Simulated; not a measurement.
cis-Mo(NH3)2(CO)4 (C4H6MoN2O4), 17 atoms. Hardware: 2 threads of AMD EPYC 7R13 on a shared host and a share (18 GiB) of an NVIDIA H100 80GB HBM3.

In the def2 sets Mo takes a core potential; there is no spin–orbit coupling. Correlated methods freeze 10 core orbitals; core or outer-core shells of Mo are correlated, in sets that lack core-valence functions.

Question: How many basis functions does each of these runs have, and roughly what does it cost? B2PLYP/def2-TZVP, charge 0 singlet, energy, from earlier orbitals; r2SCANh-D4/def2-TZVP, charge 0 singlet, energy, from earlier orbitals; r2SCANh-D4/def2-TZVP, charge 1 doublet at the geometry of the charge 0 singlet, energy, from earlier orbitals; PBE0-D4/def2-TZVP, charge 0 singlet, energy and forces, from earlier orbitals; PBE-D4/def2-TZVP, charge 0 triplet, energy, from earlier orbitals; r2SCANh-D4/def2-TZVP, charge 0 triplet, energy, from earlier orbitals; r2SCAN-D4/def2-TZVP, charge 0 triplet, energy, from earlier orbitals; B2PLYP/def2-TZVP, charge -1 doublet at the geometry of the charge 0 singlet, energy, from earlier orbitals; PBE0-D4/def2-TZVP, charge 1 doublet at the geometry of the charge 0 singlet, energy; LC-ωPBE/def2-TZVP, charge 1 doublet at the geometry of the charge 0 singlet, energy, from earlier orbitals; r2SCAN-D4/def2-TZVP, charge 1 doublet at the geometry of the charge 0 singlet, energy, from earlier orbitals; PBE-D4/def2-TZVP, charge -1 doublet at the geometry of the charge 0 singlet, energy, from earlier orbitals.

Answer: Other jobs shared the machine, so times can vary by a factor of up to 3.

```json
{"run": "PBE-D4/def2-TZVP, charge 0 triplet, energy, from earlier orbitals", "functions": "386", "fitting or Cholesky vectors": "2206", "wall time": "9 s", "peak host memory (GiB)": "1"}
{"run": "PBE0-D4/def2-TZVP, charge 0 singlet, energy and forces, from earlier orbitals", "functions": "386", "fitting or Cholesky vectors": "2276", "wall time": "11 s", "peak host memory (GiB)": "1"}
{"run": "r2SCAN-D4/def2-TZVP, charge 0 triplet, energy, from earlier orbitals", "functions": "386", "fitting or Cholesky vectors": "2206", "wall time": "11 s", "peak host memory (GiB)": "1.1"}
{"run": "PBE-D4/def2-TZVP, charge -1 doublet at the geometry of the charge 0 singlet, energy, from earlier orbitals", "functions": "386", "fitting or Cholesky vectors": "2206", "wall time": "12 s", "peak host memory (GiB)": "1"}
{"run": "r2SCANh-D4/def2-TZVP, charge 0 singlet, energy, from earlier orbitals", "functions": "386", "fitting or Cholesky vectors": "2206", "wall time": "12 s", "peak host memory (GiB)": "0.93"}
{"run": "r2SCAN-D4/def2-TZVP, charge 1 doublet at the geometry of the charge 0 singlet, energy, from earlier orbitals", "functions": "386", "fitting or Cholesky vectors": "2206", "wall time": "12 s", "peak host memory (GiB)": "1.1"}
{"run": "B2PLYP/def2-TZVP, charge 0 singlet, energy, from earlier orbitals", "functions": "386", "fitting or Cholesky vectors": "2669", "wall time": "13 s", "peak host memory (GiB)": "1.8"}
{"run": "LC-ωPBE/def2-TZVP, charge 1 doublet at the geometry of the charge 0 singlet, energy, from earlier orbitals", "functions": "386", "fitting or Cholesky vectors": "2206", "wall time": "16 s", "peak host memory (GiB)": "1.1"}
{"run": "r2SCANh-D4/def2-TZVP, charge 1 doublet at the geometry of the charge 0 singlet, energy, from earlier orbitals", "functions": "386", "fitting or Cholesky vectors": "2206", "wall time": "17 s", "peak host memory (GiB)": "1.1"}
{"run": "B2PLYP/def2-TZVP, charge -1 doublet at the geometry of the charge 0 singlet, energy, from earlier orbitals", "functions": "386", "fitting or Cholesky vectors": "2669", "wall time": "17 s", "peak host memory (GiB)": "1.9"}
{"run": "r2SCANh-D4/def2-TZVP, charge 0 triplet, energy, from earlier orbitals", "functions": "386", "fitting or Cholesky vectors": "2206", "wall time": "22 s", "peak host memory (GiB)": "1.1"}
{"run": "PBE0-D4/def2-TZVP, charge 1 doublet at the geometry of the charge 0 singlet, energy", "functions": "386", "fitting or Cholesky vectors": "2276", "wall time": "27 s", "peak host memory (GiB)": "1"}
```
